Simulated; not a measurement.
Cr2+, configuration [Ar] 3d4.

Method: non-relativistic Kohn-Sham, RPBE, spin-unpolarised, spherical densities, point nucleus; computed with a radial shooting solver on a logarithmic mesh with Libxc functionals.

Energy parts (eV):
part                      energy
total                 -28391.754
kinetic                28368.537
electron-nucleus      -66998.696
Hartree                11543.206
exchange-correlation   -1304.802

Orbitals (lengths in bohr, moments of r in powers of bohr):
| orbital | occ. | eigenvalue (eV) | <r^4> | <1/r> |
|---|---|---|---|---|
| 1s | 2 | -5856.230 | 0.00007802 | 23.53 |
| 2s | 2 | -679.4937 | 0.01868 | 4.981 |
| 2p | 6 | -580.4028 | 0.01431 | 4.924 |
| 3s | 2 | -93.7738 | 1.445 | 1.553 |
| 3p | 6 | -66.1566 | 2.042 | 1.429 |
| 3d | 4 | -22.9103 | 9.069 | 1.087 |

The highest occupied level is 3d at -22.910 eV. Summed over all electrons, <r^2> = 16.82 bohr^2, which gives a Langevin (diamagnetic) susceptibility term of -13.3 x 10^-6 cm^3/mol. The electron density at the nucleus is 9327 e/bohr^3. Virial ratio -V/T = 2.00082. The density falls to 0.001 e/bohr^3 at r = 3.14 bohr.

Run time: the run behind this took 0.06 s (wall time) on one thread (processor not recorded).
